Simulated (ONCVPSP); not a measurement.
# Cutoff test, Fr, ONCV

- Element: francium (Fr)
- Generator: ONCVPSP 4.0.1
- Type: optimised norm-conserving Vanderbilt (ONCV)
- Functional: revPBE
- Relativity: scalar-relativistic
- Frozen core: [Xe] 4f14 5d10
- Valence charge: 9
- Reference configuration: 6s2 6p6 7s0.5 (charge +0.5)
- Partial waves: 6s+7s: rc 3.30 bohr, ncon 4, nbas 8, qcut 2.8 1/bohr, 2 projectors; 6p: rc 3.55 bohr, ncon 3, nbas 7, qcut 5 1/bohr, 1 projector; d scattering state at 0.05 Ha: rc 3.15 bohr, ncon 4, nbas 8, qcut 2.6 1/bohr, local
- Local potential: the d channel
- Core correction: Teter function fitted to the true core (icmod 2), fcfact 0.25

**Question.** For each optimised wave give the share of its norm inside rc, the residual kinetic energy above qcut (Ha) and the cutoffs (Ha) for errors of 10, 1, 0.1 and 0.01 mHa per electron.

**Answer.**

```csv
wave,norm inside rc,residual KE,10 mHa,1 mHa,0.1 mHa,0.01 mHa
6s,0.985,2.0e-05,1.5,2.2,2.7,9.1
7s,0.125,1.4e-04,1.2,1.9,4.3,18.7
6p,0.935,1.0e-09,2.3,4.6,7.1,8.7
d projector 1,0.137,6.9e-05,1.6,2.5,3.4,5.0
```

The occupied waves need 4.6 Ha and 7.1 Ha for 1 and 0.1 mHa.

Timing: the ONCVPSP run behind this took 6.1 s on one thread (processor not recorded).
